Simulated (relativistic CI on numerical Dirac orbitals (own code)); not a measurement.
## Forbidden lines of Cn XCV

Method of calculation: Dirac-Coulomb-Breit CI, orbitals from a KLI potential per configuration, model QED (radiative potential, 1s self-energy scaled to tabulated hydrogen-like ionisation energies up to Z = 110 and extrapolated), unscaled Slater integrals (own radial code, finite nucleus).

Configuration list (outside the closed core [Ne]): 3s²3p⁶, 3s²3p⁵3d, 3s3p⁶3d, 3s²3p⁵4s, 3s²3p⁵4p, 3s²3p⁵4d, 3s²3p⁵4f, 3s3p⁶4s, 3s3p⁶4p, 3s²3p⁵5s, 3p⁶3d4p, 3s3p⁶4d, 3s3p⁶4f, 3s²3p⁵5p, 3s²3p⁵5d, 3s²3p⁵5f, 3s²3p⁵5g, 3s²3p⁵6s, 3s²3p⁵6p, 3s3p⁶5s, 3s²3p⁵6d, 3s3p⁶5p, 3p⁶3d², 3p⁵3d³, 3p⁵3d²4s, 3p⁵3d²4p, 3p⁵3d²4d, 3p⁵3d²4f, 3p⁶3d4s, 3p⁵3d4s², 3p⁵3d4s4p, 3p⁵3d4s4d, 3p⁵3d4s4f. Double excitations out of closed p, d and f shells are left out; levels of such configurations are missing from the list, as are those of other unlisted configurations, and high levels can miss mixing partners. These lack a partner that the ground configuration has and come out too high: 3s²3p⁵5s, 3s²3p⁵5p, 3s²3p⁵5d, 3s²3p⁵5f, 3s²3p⁵5g.

```
λ vac (nm)              Lower               Upper  Type   A (s⁻¹)        gf  Branching (%)
   0.17653  3s²3p⁵3d ³P°0 [2]  3s²3p⁵4d ¹D°2 [31]    E2  6.28e+10  1.47e-04            2.6
   0.17692  3s²3p⁵3d ³P°1 [3]  3s²3p⁵4d ³D°3 [33]    E2  9.02e+10  2.96e-04            3.8
   0.17694  3s²3p⁵3d ³F°3 [4]  3s²3p⁵4d ³D°3 [33]    E2  9.66e+10  3.17e-04            4.1
   0.17721  3s²3p⁵3d ³F°3 [4]  3s²3p⁵4d ³F°4 [30]    E2  1.59e+11  6.72e-04            6.8
   0.17731  3s²3p⁵3d ³D°2 [5]  3s²3p⁵4d ¹D°2 [31]    E2  1.17e+11  2.75e-04            4.9
   0.17744  3s²3p⁵3d ³D°2 [5]  3s²3p⁵4d ³F°4 [30]    E2  6.32e+10  2.68e-04            2.7
   0.18322  3s²3p⁵3d ³D°2 [5]  3s²3p⁵4d ³P°0 [26]    E2  7.92e+11  3.99e-04            2.5
   0.19101  3s²3p⁵3d ³F°4 [6]  3s²3p⁵4d ³D°3 [33]    E2  2.83e+11  1.08e-03           11.9
   0.19133  3s²3p⁵3d ³F°4 [6]  3s²3p⁵4d ³F°4 [30]    E2  5.75e+11  2.84e-03           24.6
   0.19133  3s²3p⁵3d ¹D°2 [7]  3s²3p⁵4d ³D°3 [33]    E2  2.80e+11  1.08e-03           11.7
   0.19151  3s²3p⁵3d ¹D°2 [7]  3s²3p⁵4d ¹D°2 [31]    E2  8.55e+10  2.35e-04            3.6
   0.19187  3s²3p⁵3d ³D°3 [8]  3s²3p⁵4d ³D°3 [33]    E2  2.09e+11  8.09e-04            8.8
   0.19205  3s²3p⁵3d ³D°3 [8]  3s²3p⁵4d ¹D°2 [31]    E2  3.90e+11  1.08e-03           16.3
   0.19219  3s²3p⁵3d ³D°3 [8]  3s²3p⁵4d ³F°4 [30]    E2  2.13e+11  1.06e-03            9.1
   0.19354  3s²3p⁵3d ¹P°1 [9]  3s²3p⁵4d ¹D°2 [31]    E2  2.78e+11  7.80e-04           11.6
   0.23476  3s²3p⁵3d ³P°1 [3]  3s²3p⁵4s ³P°2 [18]    E2  1.18e+11  4.87e-04           12.8
   0.23479  3s²3p⁵3d ³F°3 [4]  3s²3p⁵4s ³P°2 [18]    E2  1.18e+11  4.86e-04           12.8
   0.23518  3s²3p⁵3d ³D°2 [5]  3s²3p⁵4s ³P°2 [18]    E2  1.46e+11  6.05e-04           15.8
   0.26022  3s²3p⁵3d ³F°4 [6]  3s²3p⁵4s ³P°2 [18]    E2  3.02e+11  1.53e-03           32.8
   0.26182  3s²3p⁵3d ³D°3 [8]  3s²3p⁵4s ³P°2 [18]    E2  1.35e+11  6.94e-04           14.7
   0.28522   3s3p⁶3d ³D1 [12]     3p⁶3d² ³P2 [49]    E2  1.09e+11  6.62e-04            n/a
   0.28584   3s3p⁶3d ³D2 [13]     3p⁶3d² ¹G4 [50]    E2  1.48e+11  1.64e-03            n/a
   0.28592   3s3p⁶3d ³D3 [16]     3p⁶3d² ³F4 [73]    E2  2.05e+11  2.27e-03            n/a
   0.28651   3s3p⁶3d ¹D2 [17]     3p⁶3d² ¹D2 [76]    E2  2.53e+11  1.55e-03            n/a
   0.28734   3s3p⁶3d ³D2 [13]     3p⁶3d² ³F3 [48]    E2  9.78e+10  8.48e-04            n/a
   0.28770   3s3p⁶3d ¹D2 [17]     3p⁶3d² ³F4 [73]    E2  1.07e+11  1.19e-03            n/a
   0.32691   3s3p⁶3d ³D2 [13]     3p⁶3d² ³F2 [35]    E2  1.02e+11  8.17e-04            n/a
   0.42120  3s²3p⁵3d ³F°4 [6]  3s²3p⁵3d ³F°3 [15]    M1  1.24e+11  2.31e-03           52.0
   0.42391  3s²3p⁵3d ¹D°2 [7]  3s²3p⁵3d ³P°2 [14]    M1  7.46e+10  1.00e-03           31.2
   0.42495  3s²3p⁵3d ³F°3 [4]  3s²3p⁵3d ³F°2 [10]    M1  1.33e+11  1.80e-03           56.5
```

Terms are leading LS components. Brackets give the number of a level in order of energy, since labels repeat. The list gives strong lines, with weight on those to low levels, among the lowest 400 of 2050 levels, so that lines to higher ones, which can be the strongest, are missing. Levels whose partners in the same complex of configurations lie outside the list can be far off, and so can their lines. Rates are taken at the computed energies, electric ones in the length gauge.

At this charge energies of transitions that change n are usually good to better than 1 %, and those within a shell (Δn = 0) to a few per cent.

LS names give the leading component of a level, which can be under half, so a name can repeat, a term be missing and a line seem to break the LS rules.

Run time: the calculation behind this took 4.8 s of wall time on one thread of Arm Neoverse V1. The host was shared with other jobs, which can slow a run.
